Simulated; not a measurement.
Species: the barium ion Ba2+. Configuration: [Kr] 4d10 5s2 5p5 6s1 (not the ground configuration). Calculated with a radial shooting solver on a logarithmic mesh with Libxc functionals: scalar-relativistic Kohn-Sham, PBE, spin-polarised, spherical densities, finite nucleus; open shells are filled with parallel spins first (spin-orbit coupling, left out, can overturn this in heavy ions); Fermi nuclear charge, rms radius 4.8378 fm.

Unscreened Slater integrals over Kohn-Sham orbitals (cm^-1). They are taken over the spin-up orbitals.

\begin{tabular}{lr}
integral & value \\ \hline
F0(6s,6s) & 52402 \\
F0(6s,5p) & 63723 \\
G1(6s,5p) & 5852.2 \\
F0(6s,5s) & 64943 \\
G0(6s,5s) & 3402.7 \\
F0(6s,4d) & 69074 \\
G2(6s,4d) & 2398.8 \\
F0(5p,5p) & 106670 \\
F2(5p,5p) & 57836 \\
F0(5p,5s) & 113570 \\
G1(5p,5s) & 76318 \\
F0(5p,4d) & 132750 \\
F2(5p,4d) & 38477 \\
G1(5p,4d) & 11307 \\
G3(5p,4d) & 10895 \\
F0(5s,5s) & 122480 \\
F0(5s,4d) & 149220 \\
G2(5s,4d) & 17261 \\
F0(4d,4d) & 247350 \\
F2(4d,4d) & 125880 \\
F4(4d,4d) & 84030 \\
\end{tabular}

Derived for the open shells (J is the average intra-shell exchange parameter used in DFT+U). 5p: J = F2/5 = 11570 cm^-1.

The run behind this took 0.21 s (wall time) on one thread (processor not recorded).
